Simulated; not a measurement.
Reactions of CH6FGaSi, SMILES `[CH3][Ga]([F])[SiH3]`.

Isolated molecules relaxed with PBE0-D4/def2-TZVP; ΔE leaves out vibrations. CBS: MP2 limit from def2 TZ/QZ plus the TZ coupled-cluster correction, frozen cores. This one scheme is used for every species. Functionals use def2-TZVPP. B3LYP here is the variant with VWN-RPA as its local correlation; programs differ in this. Triplets are unrestricted, without spin–orbit coupling. For Br, Ga, Se outer-core shells are correlated without core-valence functions, which leaves a few kJ/mol of doubt a bond. Scalar relativity is left out up to krypton. One conformer a species, not always the lowest.

```csv
reaction,PBE0-D4 (eV),B3LYP-D4 (eV),PBE-D4 (eV),CCSD(T)/CBS(def2) (eV)
`[CH3][Ga]([F])[SiH3]` + H₂S → `[CH3][Ga]([F])[SH]` + SiH₄,-0.74,-0.78,-0.69,-0.81
`[CH3][Ga]([F])[SiH3]` + `FC[SiH2]Br` → `[F][Ga]([F])[SiH3]` + `CC[SiH2]Br`,-1.67,-1.66,-1.62,-1.72
`[CH3][Ga]([F])[SiH3]` → `[CH2]` (triplet) + `[F][GaH][SiH3]`,4.90,4.85,5.00,4.98
`[CH3][Ga]([F])[SiH3]` + H₂Se → `[CH3][Ga]([F])[SeH]` + SiH₄,-0.90,-0.93,-0.84,-0.97
`[CH3][Ga]([F])[SiH3]` + HCl → `[F][Ga]([SiH3])[Cl]` + CH₄,-1.42,-1.46,-1.38,-1.39
`[CH3][Ga]([F])[SiH3]` + H₂S → `[CH3][Ga]([SiH3])[SH]` + H–F,-0.08,0.04,-0.04,-0.07
`[CH3][Ga]([F])[SiH3]` + H–F → `[F][Ga]([F])[SiH3]` + CH₄,-1.06,-1.17,-1.08,-1.04
`[CH3][Ga]([F])[SiH3]` + `BC` → SiH₄ + `C[BH][Ga]([CH3])[F]`,0.34,0.31,0.33,0.29
`[CH3][Ga]([F])[SiH3]` + `C=C[Si](O)(O)O` → `C=C[Si](O)(O)O[SiH3]` + `[CH3][GaH][F]`,-0.70,-0.86,-0.61,-0.85
`[CH3][Ga]([F])[SiH3]` + H₂ → `[CH3][GaH][F]` + SiH₄,0.06,0.00,0.13,0.01
```

Largest T1 diagnostic: 0.015, for `[F][Ga]([F])[SiH3]`.

Wall times of runs on species here (2 to 15 atoms): PBE-D4/def2-TZVPP single point (22 runs), 0.1 to 8.5 s each on 2 to 4 threads, plus one NVIDIA H100 GPU for one of the runs; PBE0-D4/def2-TZVP vibrational analysis (19 runs), 0.15 s to 3.7 min each on 2 to 4 threads, plus one NVIDIA H100 GPU for one of the runs. They ran on various AMD EPYC, Arm Neoverse and Intel Xeon processors (where recorded). Some hosts and some GPUs were shared, so the times are rough. The program was a development build.
